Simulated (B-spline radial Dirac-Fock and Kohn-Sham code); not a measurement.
## Muonic X-ray lines of ¹⁰⁶Pd

Nucleus: ¹⁰⁶Pd, uniformly charged sphere, rms radius 4.5318 fm (measured, Angeli and Marinova 2013).

Level of theory: the Dirac equation of a negative muon with reduced mass in the field of a spherical finite nucleus, with the Uehling potential to all orders; nuclear polarisation, deformation, hyperfine structure, self-energy, higher-order vacuum polarisation, relativistic recoil and electron screening are left out; an atomic code on a B-spline grid.

```tsv
transition	energy (keV)	point nucleus, no QED (keV)
2p3/2 → 1s1/2	3075	4627
2p1/2 → 1s1/2	3040	4582
3p3/2 → 1s1/2	3906	5457
3d5/2 → 2p3/2	833.2	834.4
3d3/2 → 2p1/2	863.3	875.3
4f7/2 → 3d5/2	291.9	290.5
4f5/2 → 3d3/2	295.2	293.8
5g9/2 → 4f7/2	134.6	134.2
6h11/2 → 5g9/2	72.97	72.82
```

The 2p fine-structure splitting is 34.36 keV, and 2s lies 213.5 keV above 2p1/2.

Values without a named source are computed, but for edge energies of neutral atoms, which are taken from tables.
